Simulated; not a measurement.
Cu(C2H4)(OH) (C2H5CuO). Total charge 0; singlet. Geometry PBE0-D4/def2-SVP; atoms count from 1.

```xyz
9

Cu    0.3779   -0.6311    0.4786
C     0.1507    1.1159   -0.5008
C    -0.8627    0.2484   -0.8442
H     0.0044    1.8861    0.2641
H     1.0410    1.2256   -1.1295
H    -0.8073   -0.3565   -1.7558
H    -1.8450    0.3031   -0.3625
O     1.1254   -1.8971    1.4694
H     0.8156   -1.8945    2.3808
```

Q: Estimate the Mulliken populations from the PBE0/def2-TZVP orbitals of the program.

A: 
| atom | charge (e) | d electrons |
| --- | --- | --- |
| Cu1 | 0.26 | 9.74 |
| C2 | -0.26 | – |
| C3 | -0.26 | – |
| H4 | 0.15 | – |
| H5 | 0.16 | – |
| H6 | 0.16 | – |
| H7 | 0.15 | – |
| O8 | -0.66 | – |
| H9 | 0.30 | – |
Mulliken values depend strongly on the basis.

Q: And the Mayer bond orders between heavy atoms (over 0.3)?

A: Cu1–C2 0.54 (2.02 Å); Cu1–C3 0.54 (2.02 Å); Cu1–O8 0.98 (1.77 Å); C2–C3 1.44 (1.38 Å).
